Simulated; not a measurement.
The same path of BFH2O + H2O (8 atoms, charge 0, multiplicity 1) was run twice with different band settings. Lost on the way: B1–H2, O6–H8. Made: B1–O6, H2–H8.

Computed with an electronic-structure code, RKS PBE-D4/6-31G*.

Relaxed end points:

```xyz
8
Properties=species:S:1:pos:R:3
B -0.004 -0.362 0.231
H -0.439 -1.091 1.088
F 1.340 -0.242 0.083
O -0.760 0.072 -0.844
H -1.691 -0.187 -0.713
O -0.124 1.509 1.396
H -0.391 1.981 0.579
H 0.852 1.606 1.402
```

```xyz
8
Properties=species:S:1:pos:R:3
B -0.237 0.544 -0.480
H 0.319 -0.202 3.310
F 0.943 0.161 -1.035
O -1.420 0.016 -0.915
H -1.260 -0.630 -1.628
O -0.263 1.473 0.528
H 0.643 1.766 0.740
H 0.057 0.155 2.702
```

Common settings: movable images 5; spring 5.0 eV/Å²; start path through a guess of the saddle point; force threshold 0.05 eV/Å; iteration limit 60; end points relaxed.

| run | climbing image | optimiser |
| --- | --- | --- |
| 1 | yes | quadratic models (default) |
| 2 | from the first iteration | lbfgs |

**Question.** What does each run give, and how far can it be trusted?

**Answer.** Run 1: converged after 31 iterations, highest image 1.080 eV above the first end. The profile has 2 maxima (images 1, 3) with wells between them (image 2): this band takes more than one step, which may be the mechanism or a detour left from its start path. Neighbouring images differ by up to 2.0 eV, so the band resolves the path poorly. A vibrational analysis at the climbing image gives one clearly imaginary mode, 1287i cm⁻¹: a first-order saddle point.
Run 2: not converged after 60 iterations, highest image 0.457 eV above the first end. The band didn't meet its force threshold, so its energies are provisional: the largest band force was still 0.60 eV/Å, and over the last iterations the top moved between 0.46 and 0.48 eV.
The orbitals stay closed-shell, which can raise the energy where a bond breaks towards radicals; this wasn't checked here.

Cost: 5 timed runs behind this (1 unconverged or failed) lasted 54 s to 12 min of wall time each (median 85 s), on one thread of Arm Neoverse N1. Among them: PBE-D4/6-31G* relaxation (2 runs, 8 atoms), 54 to 85 s each; PBE-D4/6-31G* vibrational analysis, 76 s; PBE-D4/6-31G* path search (8 atoms), 6.4 min. Launch command: `dft run input.yaml --threads 1 --pin off --max-ram 2048MiB --backend cpu --events-out ev --progress --plain --runs-dir out`. This isn't a like-for-like benchmark. The hosts were shared, and the program was a development build.
